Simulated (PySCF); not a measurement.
Species: C7H9FO.
Numbering: `[O:1]=[C:2]1[CH2:3][C@@H:4]2[CH2:5][CH2:6][C@H:7]1[C@H:8]2[F:9]` (hydrogens: H10, H11 on C3; H12 on C4; H13, H14 on C5; H15, H16 on C6; H17 on C7; H18 on C8)

Cartesian coordinates in Å at the GFN2-xTB level; atoms count from 1:
```xyz
18
C7H9FO angstrom
O     -1.0346    1.3513    2.1682
C     -0.7256    0.8618    1.1185
C     -1.5637   -0.0683    0.2565
C     -0.5914   -0.4661   -0.8530
C      0.5094   -1.3410   -0.2394
C      1.3047   -0.3508    0.6353
C      0.5957    0.9989    0.3907
C      0.1501    0.8574   -1.0645
F      1.2008    0.7539   -1.9400
H     -2.4235    0.4840   -0.1280
H     -1.9420   -0.9117    0.8336
H     -1.0596   -0.8931   -1.7373
H      0.0909   -2.1630    0.3391
H      1.1394   -1.7586   -1.0240
H      2.3420   -0.2816    0.3109
H      1.2905   -0.6176    1.6913
H      1.1841    1.8723    0.6568
H     -0.4761    1.6785   -1.4265
```

The closed-shell SCF was solved with PySCF and density fitting under several settings on one GFN2-xTB geometry (grid level 2 and gas phase unless stated).

```json
{"settings": "PBE0/6-311G**", "basis functions": "216", "SCF cycles": "14", "E (Eh)": "-446.8415", "HOMO (eV)": "-7.07", "LUMO (eV)": "-0.55", "dipole (D)": "2.06"}
{"settings": "PW91/STO-3G", "basis functions": "54", "SCF cycles": "14", "E (Eh)": "-441.2644", "HOMO (eV)": "-2.39", "LUMO (eV)": "1.43", "dipole (D)": "1.23"}
```

**Question.** Estimate the row for these settings: PBE0/MINI, IEF-PCM chloroform, energy threshold 1e-07 Eh.

**Answer.** 
| settings | basis functions | SCF cycles | E (Eh) | HOMO (eV) | LUMO (eV) | dipole (D) |
| --- | --- | --- | --- | --- | --- | --- |
| PBE0/MINI, IEF-PCM chloroform, energy threshold 1e-07 Eh | 54 | 8 | -443.3906 | -8.50 | -1.90 | 1.71 |

**Question.** Over all rows, what range does the HOMO–LUMO gap span?

**Answer.** From 3.82 eV (PW91/STO-3G) to 6.60 eV (PBE0/MINI, IEF-PCM chloroform, energy threshold 1e-07 Eh). The functional of the narrowest has no exact exchange, that of the widest 25 % exact exchange.

Whole jobs, the steps after the SCF included, on an x86-64 server with one thread, shared host:

| settings | work after the SCF | wall time |
| --- | --- | --- |
| PBE0/6-311G** | 3 singlets by TDA, polarisability | 34 s |
| PW91/STO-3G | shieldings, ring-centre shieldings, density and orbital grids written | 16 s |
| PBE0/MINI, IEF-PCM chloroform, energy threshold 1e-07 Eh | spin–spin couplings from 10 perturbed nuclei, spin–dipole term for 1 of them | 9.3 s |

Cycle counts include a coarse-grid stage where the run had one. All basis functions are spherical, in the Pople sets too. Geometry: GFN2-xTB; no vibrations or thermal averaging.
